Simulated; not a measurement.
At+, configuration [Hg] 6p4. Calculated with a radial shooting solver on a logarithmic mesh with Libxc functionals: non-relativistic Kohn-Sham, LDA (Slater exchange, Perdew-Wang correlation), spin-unpolarised, spherical densities, point nucleus; relativity is left out, which matters for an element this heavy.

Radial electron density D(r) = 4 pi r^2 rho(r):

r (bohr)  D(r) (e/bohr)
0.003524          37.86
0.00505           60.11
0.007181          85.09
0.01029           105.1
0.01475           109.2
0.02098           101.9
0.03007           110.1
0.0431            143.7
0.06128           153.0
0.08784           130.9
0.1259            145.3
0.179             125.9
0.2566            90.95
0.3648            103.1
0.5229            52.31
0.7496            29.14
1.066             20.67
1.528             7.663
2.19              3.889
3.113             1.555
4.463            0.2238
6.396          0.008312

D(r) has 4 maxima, at r = 0.0133, 0.0548, 0.139, 0.342 bohr, and minima at 0.0229, 0.0929, 0.249 bohr, inside which lie 1.92, 11.49, 30.66 electrons.

Cost: the calculation behind this took 0.13 s of wall time on one thread (processor not recorded).
